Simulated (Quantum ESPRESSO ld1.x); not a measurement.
Results of a calculation; reference values are marked as such.
Species: Pr+. Configuration: [Ar] 3d10 4s2 4p(up 3, down 2) 4d10 4f3 5s2 5p6 6s2 (not the ground configuration).

Code: ld1.x of Quantum ESPRESSO 7.5. Model: scalar-relativistic Kohn-Sham, LDA (Slater exchange, Perdew-Zunger correlation), spin-polarised, spherical densities, point nucleus, Perdew-Zunger self-interaction correction; open shells are filled with parallel spins first.

Energy parts (hartree):
| part | energy |
|---|---|
| total | -9236.035 |
| kinetic | 9809.474 |
| electron-nucleus | -22364.819 |
| Hartree | 3541.119 |
| exchange-correlation | -221.810 |

Orbitals (lengths in bohr, moments of r in powers of bohr; r(max) is where P^2 peaks):
orbital,occ.,eigenvalue (hartree),r(max),<r>
1s up,1,-1552.5654,0.015,0.02408
1s down,1,-1552.5476,0.015,0.02408
2s up,1,-251.1376,0.087,0.1031
2s down,1,-251.1250,0.087,0.1031
2p up,3,-226.1411,0.070,0.09046
2p down,3,-226.1245,0.070,0.09046
3s up,1,-55.2425,0.249,0.2728
3s down,1,-55.1916,0.249,0.2727
3p up,3,-47.0817,0.243,0.2708
3p down,3,-47.0298,0.243,0.2706
3d up,5,-35.7960,0.201,0.2472
3d down,5,-35.7526,0.201,0.2470
4s up,1,-11.8155,0.577,0.6210
4s down,1,-11.6786,0.577,0.6213
4p up,3,-9.0967,0.601,0.6568
4p down,2,-8.9619,0.601,0.6574
4d up,5,-5.2097,0.630,0.7193
4d down,5,-5.0805,0.630,0.7212
4f up,3,-1.0304,0.661,0.9584
4f down,0,-0.9155,0.667,0.9902
5s up,1,-2.1141,1.33,1.463
5s down,1,-2.0593,1.33,1.477
5p up,3,-1.3977,1.48,1.687
5p down,3,-1.3561,1.50,1.709
6s up,1,-0.4415,3.33,3.754
6s down,1,-0.4347,3.38,3.796

The highest occupied level is 6s down at -11.829 eV. The configuration is held as typed, so some empty levels lie below it. The density falls to 0.001 e/bohr^3 at r = 5.02 bohr. Summed over all electrons, <r^2> = 70.79 bohr^2, which gives a Langevin (diamagnetic) susceptibility term of -56.1 x 10^-6 cm^3/mol.

Time and hardware: the run behind this took 3.8 s on one thread (processor not recorded).
